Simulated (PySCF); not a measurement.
AlClH4O2Si, SMILES [OH][Al]([OH])[SiH2]Cl. Atoms are numbered in the order given.

```xyz
9

Si    -1.2958    -0.4121    -0.1810
Cl    -1.6559     1.6640    -0.2385
Al     1.1094    -0.6232     0.1581
O      1.7630    -2.1922     0.2650
O      2.1442     0.7284     0.2900
H     -1.8021    -0.9830    -1.4605
H     -2.1364    -0.9756     0.9123
H      2.6972    -2.3949     0.3956
H      1.8530     1.6472     0.2456
```
Charge 0, spin multiplicity 1.

Coordinates come from a TPSSh-D3(BJ)/def2-SVP optimisation. The structure was generated by enumeration; whether it is a known compound was not checked. The values are those of a single conformer.

These are B3LYP/def2-TZVP run with PySCF values and carry that method's errors.

ESP charges are fitted to the potential on shells at 1.4 to 2.0 van der Waals radii. Atomic charges (e):

| atom | IAO | Mulliken | Löwdin | meta-Löwdin | ESP fit |
|---|---|---|---|---|---|
| Si1 | 0.39 | (withheld) | -0.08 | 0.35 | -0.07 |
| Cl2 | -0.35 | -0.28 | 0.15 | -0.33 | -0.17 |
| Al3 | 1.09 | (withheld) | -0.11 | 0.98 | 0.97 |
| O4 | -0.82 | -0.55 | -0.13 | -0.77 | -0.81 |
| O5 | -0.83 | -0.54 | -0.13 | -0.78 | -0.78 |
| H6 | -0.11 | -0.04 | -0.03 | -0.08 | 0.01 |
| H7 | -0.11 | -0.04 | -0.03 | -0.08 | 0.02 |
| H8 | 0.36 | (withheld) | 0.18 | 0.35 | 0.44 |
| H9 | 0.37 | (withheld) | 0.18 | 0.35 | 0.39 |

Complete the blanks. (An estimate is asked for; the answer gives what the named calculation found.)


- Si1, Mulliken: 0.20
- Al3, Mulliken: 0.63
- H8, Mulliken: 0.31
- H9, Mulliken: 0.32
